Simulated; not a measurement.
Harmonic frequencies (cm⁻¹) at PBE0-D4/def2-TZVP from the program: 92, 106, 178, 192, 219, 591, 600, 606, 813, 841, 3853, 3865.

Each molecule was computed in one conformer, which needn't be the lowest.

Problem. Which molecule is it?
A. `C#C[Si](F)Cl`•
B. `[OH][Sn]([OH])[F]`•
C. `N[Si]([O])(F)F`•
D. `C[C]=O`•

Solution. B.

Wall times of runs on species here: PBE0-D4/def2-TZVP vibrational analysis (4 runs), 39 to 86 s each. They ran on 2 to 4 threads of various Arm Neoverse and Intel Xeon processors (where recorded). Some shared hosts; development build.
